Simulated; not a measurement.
Geometry optimisation, DFT PBE-D3(BJ), scalar-relativistic, plane waves, PAW.

Input file:

```yaml
accuracy: low
crystal:
  lattice:
    - [7.960219, 0.0, 0.0]
    - [0.0, 7.960219, 0.0]
    - [0.0, 0.0, 7.960219]
  atoms:
    - { symbol: "N", position: [0.9009346, 0.3798345, 0.755102] }
    - { symbol: H, position: [0.8083708, 0.3168108, 0.8165514] }
    - { symbol: H, position: [0.874577, 0.3698812, 0.6305136] }
    - { symbol: H, position: [1.0084447, 0.3136362, 0.7744781] }
    - { symbol: "N", position: [0.5239453, 0.8153856, 0.8383455] }
    - { symbol: H, position: [0.5838658, 0.9236632, 0.8066982] }
    - { symbol: H, position: [0.6081931, 0.7210939, 0.8202501] }
    - { symbol: H, position: [0.4319176, 0.7985159, 0.7513836] }
    - { symbol: "N", position: [0.9805842, 0.0486571, 0.1483259] }
    - { symbol: H, position: [0.9715988, -0.0765853, 0.1717705] }
    - { symbol: H, position: [0.9404509, 0.1079751, 0.2540933] }
    - { symbol: H, position: [0.89435, 0.0745213, 0.0577126] }
    - { symbol: "N", position: [0.6064302, 0.8904363, 0.5017501] }
    - { symbol: H, position: [0.6554874, 1.0008972, 0.5430761] }
    - { symbol: H, position: [0.7030049, 0.8258754, 0.4486342] }
    - { symbol: H, position: [0.5263961, 0.9200022, 0.4066898] }
    - { symbol: O, position: [0.3144353, 0.2408531, -0.0407925] }
    - { symbol: C, position: [0.2719231, 0.2580551, 0.0962486] }
    - { symbol: O, position: [0.3035913, 0.6530106, 0.5869087] }
    - { symbol: C, position: [0.3994736, 0.5449592, 0.5907731] }
    - { symbol: O, position: [0.1384966, 0.8772243, 0.8226924] }
    - { symbol: C, position: [0.230725, 0.9459699, 0.9101648] }
    - { symbol: O, position: [0.2143466, 0.6296064, 0.0929045] }
    - { symbol: C, position: [0.1564066, 0.6618356, 0.2213089] }
basis:
  ecutwfc: 420.0
kpoints:
  mp_grid: { grid: [1, 1, 1] }
hamiltonian:
  xc: pbe
  dispersion: d3bj
scf:
  occupations: { method: fermi_dirac, width: 0.05 }
  lower_state_search: "off"
relax:
  f_tol: 0.3
  max_steps: 15
  adjacent_minimum: "off"
```

Run as:

```bash
$ dft run input.yaml --threads 1 --pin off --max-ram 3072MiB --backend cpu --events-out ev --progress --plain --runs-dir out
```

**Question.** Where does it end, and by what steps?

**Answer.** It did not converge within its limit. Limits of this set-up: coarse k mesh, low accuracy level. After 14 steps the energy has fallen by 1.447 eV; H6 moved furthest, 1.31 Å.

```tsv
step	energy less start (eV)	largest force component (eV/Å)	accepted
0	0.0000	1.704	yes
1	-0.4813	1.392	yes
2	-0.6227	2.609	yes
3	-0.7402	4.051	yes
4	-1.0055	1.522	yes
5	-1.1267	0.530	yes
6	-1.1693	2.245	yes
7	-1.2976	0.570	yes
8	-1.1663	4.387	no
9	-1.3263	0.384	yes
10	-1.3460	1.356	yes
11	-1.3841	0.832	yes
12	-1.4028	1.025	yes
13	-1.3384	2.946	no
14	-1.4475	1.156	yes
```

```xyz
24
Lattice="7.9602 0.0000 0.0000 0.0000 7.9602 0.0000 0.0000 0.0000 7.9602" Properties=species:S:1:pos:R:3
N 6.826 3.384 6.429
H 5.914 2.947 6.253
H 7.279 3.468 5.514
H 7.373 2.702 6.971
N 4.570 5.765 6.599
H 4.590 6.448 7.361
H 5.429 5.204 6.686
H 4.653 6.304 5.728
N 7.407 0.906 0.931
H 7.821 -0.020 1.080
H 7.396 1.360 1.848
H 6.425 0.742 0.689
N 4.686 7.426 3.730
H 5.039 8.342 4.017
H 5.438 6.995 3.186
H 3.927 7.614 3.070
O 3.001 2.138 0.057
C 2.893 1.455 0.956
O 2.321 3.928 4.791
C 3.398 3.571 4.899
O 0.947 6.931 5.514
C 1.627 7.238 6.371
O 1.813 4.856 1.506
C 1.051 5.707 1.382
```

Run time: 100 s on 1 thread of AMD EPYC 7571 (shared host), peak memory 0.49 GiB.
